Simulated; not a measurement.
Isolated molecules relaxed with PBE0-D4/def2-TZVP; ΔE leaves out vibrations. CCSD(T)/CBS adds triple-zeta CCSD(T) − MP2 to the extrapolated MP2 energy (def2 sets, frozen cores). One conformer a species, not always the lowest. Close contacts that the SMILES don't draw, and that count in the energies: F···Al 2.07 Å in `C[CH]([AlH2])[SiH2]F`.

Consider the substitution at a C–C bond: `C[CH]([AlH2])[SiH2]F` + `CO[SiH](F)S` → `CO[SiH](F)SC` + `F[SiH2][CH2][AlH2]`.

```csv
species,CCSD(T)/def2-TZVPP energy (Eh)
`C[CH]([AlH2])[SiH2]F`,-711.72949
`CO[SiH](F)S`,-902.83980
`CO[SiH](F)SC`,-942.07545
`F[SiH2][CH2][AlH2]`,-672.49250
```

Work out ΔE.

ΔE = (-942.07545) + (-672.49250) − (-711.72949) − (-902.83980) = 0.00134 Eh = +0.04 eV. CCSD(T)/CBS gives +0.01 eV.

Largest T1 diagnostic among the species: 0.012.

In def2-TZVPP, CCSD(T) changes the Hartree–Fock value by +0.18 eV (the triples alone add +0.02 eV) and MP2 changes it by +0.16 eV.

Wall times of runs on species here: PBE0-D4/def2-TZVP vibrational analysis (3 runs), 2.4 to 2.9 min each. They ran on 2 to 4 threads of Arm Neoverse V1 or Intel Xeon at 2.8 GHz (where recorded). Some shared hosts; development build.
